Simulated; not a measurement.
C2H3O3, charge -1, singlet, at a GFN2-xTB geometry (a state made from the parent by changing its charge) (a gas-phase anion, which may not be bound at this level). Base run: CCSD(T)/cc-pVDZ.

The program was given this input:
Input:
```yaml
crystal:
  periodic: [false, false, false]
  atoms:
    - {symbol: C, position_ang: [-1.76589659, -0.11200047, -0.02743657]}
    - {symbol: O, position_ang: [-0.53735807, -0.74233537, -0.16976307]}
    - {symbol: C, position_ang: [0.66761693, 0.10054869, 0.02363803]}
    - {symbol: O, position_ang: [1.68793855, -0.54610880, -0.12263381]}
    - {symbol: O, position_ang: [0.45977678, 1.27447752, 0.29095665]}
    - {symbol: H, position_ang: [-1.60536946, 0.94715191, 0.21412266]}
    - {symbol: H, position_ang: [-2.34484808, -0.58188131, 0.78119396]}
    - {symbol: H, position_ang: [-2.34296257, -0.18482680, -0.96100357]}
basis:
  gaussian:
    orbitals: cc-pVDZ
total_charge: -1
magnetization: {spin_polarized: false}
correlation: {method: ccsd_t}
```

Variants of this job, named by their change:

```json
[
 {"change": "base", "ΔE vs base (kcal/mol)": "0.000", "MP2 correlation (Eh)": "-0.81752", "CC correlation without the perturbative part (Eh)": "-0.83838", "basis functions": "85", "core-seconds (rough)": "10"},
 {"change": "method = rpa", "ΔE vs base (kcal/mol)": "-14.38", "MP2 correlation (Eh)": "-", "CC correlation without the perturbative part (Eh)": "-", "basis functions": "85", "core-seconds (rough)": "2"},
 {"change": "electrons = outside_noble_gas", "ΔE vs base (kcal/mol)": "0.000", "MP2 correlation (Eh)": "-0.81752", "CC correlation without the perturbative part (Eh)": "-0.83838", "basis functions": "85", "core-seconds (rough)": "9"},
 {"change": "method = bccd_t", "ΔE vs base (kcal/mol)": "-0.231", "MP2 correlation (Eh)": "-0.81752", "CC correlation without the perturbative part (Eh)": "-0.83616", "basis functions": "85", "core-seconds (rough)": "10"},
 {"change": "accuracy = high", "ΔE vs base (kcal/mol)": "-0.006", "MP2 correlation (Eh)": "-0.81752", "CC correlation without the perturbative part (Eh)": "-0.83838", "basis functions": "85", "core-seconds (rough)": "30"},
 {"change": "method = mp2", "ΔE vs base (kcal/mol)": "28.91", "MP2 correlation (Eh)": "-0.81752", "CC correlation without the perturbative part (Eh)": "-", "basis functions": "85", "core-seconds (rough)": "2"},
 {"change": "diis_vectors = 4", "ΔE vs base (kcal/mol)": "0.000", "MP2 correlation (Eh)": "-0.81752", "CC correlation without the perturbative part (Eh)": "-0.83838", "basis functions": "85", "core-seconds (rough)": "10"},
 {"change": "lower_state_search = off", "ΔE vs base (kcal/mol)": "0.000", "MP2 correlation (Eh)": "-0.81752", "CC correlation without the perturbative part (Eh)": "-0.83838", "basis functions": "85", "core-seconds (rough)": "9"},
 {"change": "method = ccsd", "ΔE vs base (kcal/mol)": "15.82", "MP2 correlation (Eh)": "-0.81752", "CC correlation without the perturbative part (Eh)": "-0.83838", "basis functions": "85", "core-seconds (rough)": "6"},
 {"change": "method = bccd", "ΔE vs base (kcal/mol)": "17.22", "MP2 correlation (Eh)": "-0.81752", "CC correlation without the perturbative part (Eh)": "-0.83616", "basis functions": "85", "core-seconds (rough)": "10"}
]
```

A gas-phase anion may not be bound at this level; its values then depend on the basis.
